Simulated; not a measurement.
Values are calculated unless marked as measured or tabulated.
The krypton ion Kr14+, configuration [Ne] 3p6 3d4 4d2 (not the ground configuration).

Code: a radial shooting solver on a logarithmic mesh with Libxc functionals. Model: Dirac Kohn-Sham, PBE, spin-unpolarised, spherical densities, finite nucleus; open shells fill j = l - 1/2 first; Fermi nuclear charge, rms radius 4.1884 fm.

Energy parts (hartree):
total: -2666.31780
kinetic: 2740.71531
electron-nucleus: -6071.30071
Hartree: 744.04530
exchange-correlation: -79.77769

Orbitals (lengths in bohr, moments of r in powers of bohr):
| orbital | occ. | eigenvalue (hartree) | <1/r> | <r^2> | <r> |
|---|---|---|---|---|---|
| 1s1/2 | 2 | -538.3634 | 36.77 | 0.002318 | 0.04148 |
| 2s1/2 | 2 | -86.33716 | 8.260 | 0.03928 | 0.1825 |
| 2p1/2 | 2 | -79.82872 | 8.223 | 0.03007 | 0.1566 |
| 2p3/2 | 4 | -77.83610 | 7.938 | 0.03147 | 0.1606 |
| 3s1/2 | 0 | -24.95704 | 2.985 | 0.2707 | 0.4873 |
| 3p1/2 | 2 | -22.66370 | 2.905 | 0.2644 | 0.4781 |
| 3p3/2 | 4 | -22.29114 | 2.840 | 0.2723 | 0.4855 |
| 3d3/2 | 4 | -18.49008 | 2.689 | 0.2360 | 0.4482 |
| 3d5/2 | 0 | -18.41780 | 2.673 | 0.2381 | 0.4504 |
| 4p1/2 | 0 | -10.06445 | 1.340 | 1.231 | 1.045 |
| 4p3/2 | 0 | -9.95832 | 1.319 | 1.257 | 1.056 |
| 4d3/2 | 2 | -8.61398 | 1.232 | 1.332 | 1.080 |
| 4d5/2 | 0 | -8.59343 | 1.227 | 1.339 | 1.083 |

The highest occupied level is 4d3/2 at -234.40 eV. The configuration is held as typed, so some empty levels lie below it. Summed over all electrons, <r^2> = 5.495 bohr^2, which gives a Langevin (diamagnetic) susceptibility term of -4.35 x 10^-6 cm^3/mol. The electron density at the nucleus is 4.862e+04 e/bohr^3. The density falls to 0.001 e/bohr^3 at r = 2.18 bohr.

The run behind this took 0.11 s of wall time on one thread of Arm Neoverse N1. The host was shared with other jobs, which can slow a run.
